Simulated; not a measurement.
All-electron atom: Db2+ in [Hg] 5f14 6p5 6d2 7s2 (not the ground configuration). Method: Dirac Kohn-Sham, PBEsol, spin-unpolarised, spherical densities, point nucleus; open shells fill j = l - 1/2 first; computed with a radial shooting solver on a logarithmic mesh with Libxc functionals.

Spin-orbit splittings of the eigenvalues, e(l+1/2) - e(l-1/2), with zeta = 2 splitting/(2l+1) and mean radii in bohr:

shell  occ.  splitting (eV)  zeta (eV)  <r> j=l-1/2  <r> j=l+1/2
2p        6            7590       5060      0.03590      0.04810
3p        6            1809       1206       0.1111       0.1329
3d       10           331.7      132.7       0.1136       0.1198
4p        6           501.7      334.5       0.2531       0.2938
4d       10           85.85      34.34       0.2862       0.2975
4f       14           24.52      7.005       0.2782       0.2835
5p        6           135.9      90.60       0.5281       0.6120
5d       10           19.71      7.886       0.6599       0.6873
5f       14           3.363     0.9610       0.8820       0.9069
6p        5           23.48      15.65        1.209        1.460
6d        2           1.670     0.6680        2.014        2.130

Cost: the run behind this took 0.2 s on one thread (processor not recorded).
